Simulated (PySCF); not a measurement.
## Badger's rule along the sixth-period p block: bonds to Se

r²SCAN in PySCF with def2-SVP on every atom (core potentials on Tl, Pb, Bi, At), for the lowest determinant that a PBE0 search found; no spin–orbit coupling. Badger's rule says that Re = d + c·k^(−1/3) for bonds between atoms of fixed rows.

```
molecule  state (unpaired electrons)  Re (Å)  k (mdyn/Å)
    PbSe      singlet (closed shell)   2.432        2.81
    BiSe               doublet (π ↑)   2.450           ?
    AtSe               doublet (π ↑)   2.573           ?
    TlSe               doublet (π ↑)   2.734        1.06
```

Fix c and d from PbSe and TlSe.

c = (2.734 − 2.432)/(1.06^(−1/3) − 2.81^(−1/3)) = 1.110, d = 2.432 − c·2.81^(−1/3) = 1.646 Å.

Predict k of the others and set the computed values beside them.



```tsv
molecule	k by the rule	k computed	difference (%)
BiSe	2.63	2.68	-2
AtSe	1.71	1.92	-11
```

The rule misses by 6 % on average, well for two fitted constants.

Spin–orbit coupling is left out, which matters for elements this heavy, above all for dissociation energies. States were picked by a PBE0 search and need not be the measured ground states.
